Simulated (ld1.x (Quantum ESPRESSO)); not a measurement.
# PW91 TM semilocal dataset for U (Z = 92), scalar-relativistic all-electron reference.

uranium, norm-conserving Troullier–Martins (semilocal form), made with ld1.x (Quantum ESPRESSO) 7.5 (PW91, scalar-relativistic). Core [Rn], reference 5f4 6d0 7s2 7p0. Waves: 7s (bound): rc 3.70 bohr; 6d (bound, empty): rc 4.20 bohr; 5f (bound): rc 1.20 bohr; 7p (bound, empty): rc 4.15 bohr. Local part: the p channel. Core correction: none.

Poles of the logarithmic derivatives, all-electron (AE) and pseudo (PS). s: poles at 0.2, 3.2 (AE) and 0.2, 2.4, 4.8 (PS) Ry. p: poles at -1.6, 1.0, 4.3 (AE) and 0.8, 2.6 (PS) Ry. d: poles at 0.1, 2.3 (AE) and 0.1, 2.3 (PS) Ry. f: poles at -0.0, 1.6, 4.3 (AE) and -0.0, 1.6, 4.3 (PS) Ry. Test radius 4.52 bohr.

* Cutoffs needed: 140 Ry and 160 Ry (the cutoffs (Ry, on a coarse ladder) from which the occupation-weighted sum of valence levels, in a spherical-Bessel basis at the reference potential, stays within 10 and 1 mRy of its value at 400 Ry)
* Ghost test: no extra level below or beside the all-electron valence levels (s, d, f, p tested); the semilocal form is local in each channel, so this says nothing of the separable form that plane-wave codes build from it (spherical-Bessel basis up to 400 Ry, 20 bohr box)
* Configuration tests: 1 of 7 tests not solved or not reliable

Cost: the run behind this took 3.3 s of wall time on one thread (processor not recorded).
